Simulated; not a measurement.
Values are calculated unless marked as measured or tabulated.
Species: Ac28+. Configuration: [Kr] 4d10 4f14 5s1.

Level of theory: non-relativistic Kohn-Sham, PBE, spin-polarised, spherical densities, point nucleus; open shells are filled with parallel spins first (spin-orbit coupling, left out, can overturn this in heavy ions); relativity is left out, which matters for an element this heavy (a radial shooting solver on a logarithmic mesh with Libxc functionals).

Energy parts (eV):
part                       energy
total                  -636558.79
kinetic                 636455.84
electron-nucleus      -1463621.69
Hartree                 201063.51
exchange-correlation    -10456.46

Orbitals (lengths in bohr, moments of r in powers of bohr):
[
 {"orbital": "1s up", "occ.": "1", "eigenvalue (eV)": "-94515.17", "<r^2>": "0.0003858", "<1/r>": "88.45", "<r>": "0.01699"},
 {"orbital": "1s down", "occ.": "1", "eigenvalue (eV)": "-94514.86", "<r^2>": "0.0003858", "<1/r>": "88.44", "<r>": "0.01699"},
 {"orbital": "2s up", "occ.": "1", "eigenvalue (eV)": "-16884.94", "<r^2>": "0.005937", "<1/r>": "20.95", "<r>": "0.07120"},
 {"orbital": "2s down", "occ.": "1", "eigenvalue (eV)": "-16884.75", "<r^2>": "0.005937", "<1/r>": "20.95", "<r>": "0.07120"},
 {"orbital": "2p up", "occ.": "3", "eigenvalue (eV)": "-16343.25", "<r^2>": "0.004363", "<1/r>": "20.99", "<r>": "0.06006"},
 {"orbital": "2p down", "occ.": "3", "eigenvalue (eV)": "-16343.04", "<r^2>": "0.004363", "<1/r>": "20.99", "<r>": "0.06006"},
 {"orbital": "3s up", "occ.": "1", "eigenvalue (eV)": "-4740.863", "<r^2>": "0.03590", "<1/r>": "8.229", "<r>": "0.1776"},
 {"orbital": "3s down", "occ.": "1", "eigenvalue (eV)": "-4740.662", "<r^2>": "0.03590", "<1/r>": "8.229", "<r>": "0.1776"},
 {"orbital": "3p up", "occ.": "3", "eigenvalue (eV)": "-4478.071", "<r^2>": "0.03280", "<1/r>": "8.192", "<r>": "0.1685"},
 {"orbital": "3p down", "occ.": "3", "eigenvalue (eV)": "-4477.864", "<r^2>": "0.03280", "<1/r>": "8.192", "<r>": "0.1685"},
 {"orbital": "3d up", "occ.": "5", "eigenvalue (eV)": "-3988.143", "<r^2>": "0.02487", "<1/r>": "8.140", "<r>": "0.1462"},
 {"orbital": "3d down", "occ.": "5", "eigenvalue (eV)": "-3987.947", "<r^2>": "0.02487", "<1/r>": "8.140", "<r>": "0.1462"},
 {"orbital": "4s up", "occ.": "1", "eigenvalue (eV)": "-1690.847", "<r^2>": "0.1605", "<1/r>": "3.735", "<r>": "0.3780"},
 {"orbital": "4s down", "occ.": "1", "eigenvalue (eV)": "-1690.320", "<r^2>": "0.1603", "<1/r>": "3.736", "<r>": "0.3779"},
 {"orbital": "4p up", "occ.": "3", "eigenvalue (eV)": "-1570.605", "<r^2>": "0.1610", "<1/r>": "3.661", "<r>": "0.3774"},
 {"orbital": "4p down", "occ.": "3", "eigenvalue (eV)": "-1570.057", "<r^2>": "0.1609", "<1/r>": "3.663", "<r>": "0.3772"},
 {"orbital": "4d up", "occ.": "5", "eigenvalue (eV)": "-1347.259", "<r^2>": "0.1595", "<1/r>": "3.516", "<r>": "0.3732"},
 {"orbital": "4d down", "occ.": "5", "eigenvalue (eV)": "-1346.690", "<r^2>": "0.1593", "<1/r>": "3.518", "<r>": "0.3730"},
 {"orbital": "4f up", "occ.": "7", "eigenvalue (eV)": "-1039.781", "<r^2>": "0.1486", "<1/r>": "3.289", "<r>": "0.3581"},
 {"orbital": "4f down", "occ.": "7", "eigenvalue (eV)": "-1039.218", "<r^2>": "0.1482", "<1/r>": "3.292", "<r>": "0.3578"},
 {"orbital": "5s up", "occ.": "1", "eigenvalue (eV)": "-835.0780", "<r^2>": "0.5669", "<1/r>": "1.930", "<r>": "0.7142"},
 {"orbital": "5s down", "occ.": "0", "eigenvalue (eV)": "-832.2661", "<r^2>": "0.5658", "<1/r>": "1.931", "<r>": "0.7135"}
]

The highest occupied level is 5s up at -835.08 eV. Spin moment in Bohr magnetons: 1.

The calculation behind this took 0.16 s of wall time on one thread (processor not recorded).
